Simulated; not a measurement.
# Ligand exchange: Zn(CH3)Br + CHBr3 → ZnHBr + C2H3Br3

Gas-phase species: Zn(CH3)Br, singlet; CHBr3 (bromoform) `BrC(Br)Br`, singlet; ZnHBr `[ZnH][Br]`, singlet; C2H3Br3 (1,1,1-tribromoethane) `CC(Br)(Br)Br`, singlet. The partners trade CH3 for H: Zn–CH3 and C–H bonds give way to Zn–H and C–CH3.

Shapes, held fixed at every level: PBE0-D4/def2-TZVP. Programs: an electronic-structure code. Electronic energies: no zero-point or thermal term.

```
               level                    kind  ΔE (kJ/mol)
       HF/def2-TZVPP            Hartree–Fock        +17.7
    SPW92/def2-TZVPP                     LDA        +11.0
   PBE-D4/def2-TZVPP                     GGA        +19.0
r2SCAN-D4/def2-TZVPP                meta-GGA        +16.1
 BHLYP-D4/def2-TZVPP           global hybrid        +14.5
  PBE0-D4/def2-TZVPP           global hybrid        +16.8
  wB97M-V/def2-TZVPP  range-separated hybrid        +14.3
  wB97X-V/def2-TZVPP  range-separated hybrid        +14.0
```

wB97X-V/def2-TZVPP gives ΔE = +14.0 kJ/mol; the levels span +11.0 to +19.0. The median of the levels is +15.3. No measured value is set beside it here. Relativity is left out for Br, Zn.

Cost: 35 timed runs behind this (inputs of 3 to 8 atoms) took 0.85 s to 2.4 min of wall time each (median 5.5 s), on 2 to 4 threads of AMD EPYC 7R13 or Arm Neoverse V1 (where recorded), plus one NVIDIA H100 GPU for 2 of the runs. Some hosts and some GPUs were shared, and the program was a development build.
